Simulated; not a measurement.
The numbers below are computed, except where a source is named.
Question: The mean radii <r> (bohr) of the occupied orbitals of an atom or ion are listed with their occupations. Level of theory: scalar-relativistic Kohn-Sham, Wu-Cohen GGA, spin-polarised, spherical densities, finite nucleus; Fermi nuclear charge, rms radius of each element as measured or else 0.836 A^(1/3) + 0.57 fm (a radial shooting solver on a logarithmic mesh with Libxc functionals).

| orbital | occ. | <r> |
|---|---|---|
| 1s up | 1 | 0.01033 |
| 1s down | 1 | 0.01033 |
| 2s up | 1 | 0.04335 |
| 2s down | 1 | 0.04335 |
| 2p up | 3 | 0.04306 |
| 2p down | 3 | 0.04306 |
| 3s up | 1 | 0.1129 |
| 3s down | 1 | 0.1129 |
| 3p up | 3 | 0.1216 |
| 3p down | 3 | 0.1216 |
| 3d up | 5 | 0.1120 |
| 3d down | 5 | 0.1120 |
| 4s up | 1 | 0.2410 |
| 4s down | 1 | 0.2410 |
| 4p up | 3 | 0.2683 |
| 4p down | 3 | 0.2683 |
| 4d up | 5 | 0.2770 |
| 4d down | 5 | 0.2770 |
| 4f up | 7 | 0.2640 |
| 4f down | 7 | 0.2639 |
| 5s up | 1 | 0.4785 |
| 5s down | 1 | 0.4785 |
| 5p up | 3 | 0.5508 |
| 5p down | 3 | 0.5507 |
| 5d up | 5 | 0.6250 |
| 5d down | 5 | 0.6245 |
| 6s up | 1 | 0.9974 |
| 6s down | 1 | 0.9935 |
| 6p up | 3 | 1.248 |
| 5f up | 7 | 0.7743 |
| 5f down | 7 | 0.7701 |
| 6p down | 2 | 1.245 |
| 7s up | 1 | 2.532 |
| 6d up | 5 | 1.845 |
| 7s down | 1 | 2.578 |
| 6d down | 2 | 1.878 |
| 7p up | 1 | 4.079 |

Name the element and its charge. Open shells, if any, are filled with parallel spins first.

Answer: Z = 109, meitnerium, charge 0: Mt in [Hg] 5f14 6p5 6d7 7s2 7p1. The 1s radius gives Z: for a bare nucleus <r> = (2 gamma + 1)/(2Z) with gamma = sqrt(1 - (Z/c)^2), 0.01015 bohr for Z = 109, and screening makes it slightly larger (0.01033 here). The occupations add up to 109, and the charge is Z minus that.

Run time: the calculation behind this took 0.53 s (wall time) on one thread of Arm Neoverse N1. The host was shared, so the time is rough.
